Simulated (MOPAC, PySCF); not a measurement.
C5H8, SMILES `C=C=C(C)C`, neutral singlet in the gas phase. 

Cartesian coordinates (Å):
```xyz
13

C      2.3582     0.4415    -0.1676
C      1.0814     0.2024    -0.0769
C     -0.1971    -0.0369     0.0139
C     -0.7388    -1.4432     0.0752
C     -1.2115     1.0780     0.0634
H      2.9779     0.5618     0.7151
H      2.8529     0.5298    -1.1294
H     -1.4256    -1.6244    -0.7569
H     -1.3066    -1.5937     0.9983
H      0.0584    -2.1830     0.0341
H     -1.7969     1.0210     0.9859
H     -1.9159     0.9906    -0.7693
H     -0.7366     2.0560     0.0142
```
Charge 0, spin multiplicity 1.

All levels are single points at this geometry (B3LYP-D3(BJ)/def2-TZVP); Pople sets use spherical d functions. Orbital energies aren't observables, and empty levels follow the basis.

```json
[
 {"level": "B3LYP-D3(BJ)/def2-TZVP in PySCF", "HOMO (eV)": "-6.69", "LUMO (eV)": "0.33", "gap (eV)": "7.02", "dipole (D)": "0.63", "vertical IE, Delta-SCF (eV)": "–"},
 {"level": "B3LYP/3-21G in PySCF", "HOMO (eV)": "-6.45", "LUMO (eV)": "0.96", "gap (eV)": "7.42", "dipole (D)": "0.58", "vertical IE, Delta-SCF (eV)": "–"},
 {"level": "BP86/6-31G* in PySCF", "HOMO (eV)": "-5.56", "LUMO (eV)": "-0.05", "gap (eV)": "5.51", "dipole (D)": "0.62", "vertical IE, Delta-SCF (eV)": "–"},
 {"level": "PBE/6-31G* in PySCF", "HOMO (eV)": "-5.46", "LUMO (eV)": "0.05", "gap (eV)": "5.50", "dipole (D)": "0.61", "vertical IE, Delta-SCF (eV)": "8.64"},
 {"level": "SVWN5/6-31G* in PySCF", "HOMO (eV)": "-5.53", "LUMO (eV)": "-0.14", "gap (eV)": "5.39", "dipole (D)": "0.63", "vertical IE, Delta-SCF (eV)": "8.78"},
 {"level": "HF/3-21G in PySCF", "HOMO (eV)": "-9.31", "LUMO (eV)": "5.15", "gap (eV)": "14.46", "dipole (D)": "0.57", "vertical IE, Delta-SCF (eV)": "–"},
 {"level": "HF/STO-3G in PySCF", "HOMO (eV)": "-7.80", "LUMO (eV)": "8.66", "gap (eV)": "16.46", "dipole (D)": "0.50", "vertical IE, Delta-SCF (eV)": "–"},
 {"level": "AM1 in MOPAC", "HOMO (eV)": "-9.46", "LUMO (eV)": "1.17", "gap (eV)": "10.64", "dipole (D)": "0.32", "vertical IE, Delta-SCF (eV)": "–"},
 {"level": "PM3 in MOPAC", "HOMO (eV)": "-9.51", "LUMO (eV)": "1.08", "gap (eV)": "10.59", "dipole (D)": "0.24", "vertical IE, Delta-SCF (eV)": "–"}
]
```
